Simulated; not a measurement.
All-electron atom: Gd31+ in [Ar] 3d10 4s2 4p3.

Method: Dirac Kohn-Sham, PBE, spin-unpolarised, spherical densities, finite nucleus; open shells fill j = l - 1/2 first; Fermi nuclear charge, rms radius 5.1569 fm; computed with a radial shooting solver on a logarithmic mesh with Libxc functionals.

Energy parts (Ry):
| part | energy |
|---|---|
| total | -21537.7054 |
| kinetic | 23577.1930 |
| electron-nucleus | -49939.9283 |
| Hartree | 5239.1888 |
| exchange-correlation | -414.1589 |

Orbitals (lengths in bohr, moments of r in powers of bohr; r(90%) holds 90 % of the orbital's charge):
orbital  occ.  eigenvalue (Ry)  r(90%)      <r^2>  <1/r>
1s1/2       2        -3763.722  0.0396  0.0006549  71.65
2s1/2       2        -691.7169   0.144    0.01019  17.12
2p1/2       2        -661.4426   0.128   0.007394  17.09
2p3/2       4        -610.1685   0.137   0.008620  15.11
3s1/2       2        -215.3200   0.353    0.06637  6.321
3p1/2       2        -202.3261   0.345    0.06155  6.239
3p3/2       4        -191.4838   0.362    0.06810  5.738
3d3/2       4        -169.3706   0.333    0.05369  5.617
3d5/2       6        -166.9753   0.337    0.05549  5.492
4s1/2       2        -97.76233   0.700     0.2750  2.980
4p1/2       2        -92.40069   0.706     0.2763  2.913
4p3/2       1        -89.11099   0.731     0.2969  2.752

The highest occupied level is 4p3/2 at -1212.4 eV. Summed over all electrons, <r^2> = 2.546 bohr^2, which gives a Langevin (diamagnetic) susceptibility term of -2.02 x 10^-6 cm^3/mol. The density falls to 0.001 e/bohr^3 at r = 1.20 bohr. For comparison, the ionisation energy in NIST's Atomic Spectra Database is 1233 eV (theoretical). In exact Kohn-Sham theory the highest level is minus the ionisation energy, but local and semilocal functionals leave it too shallow, through self-interaction and a potential that decays too fast; potentials with the right tail come closer.

Beside tabulated values, note that spin-unpolarised runs miss the spin-polarisation part of the exchange energy of open shells.

The calculation behind this needed 0.09 s (wall time) on one thread (processor not recorded).
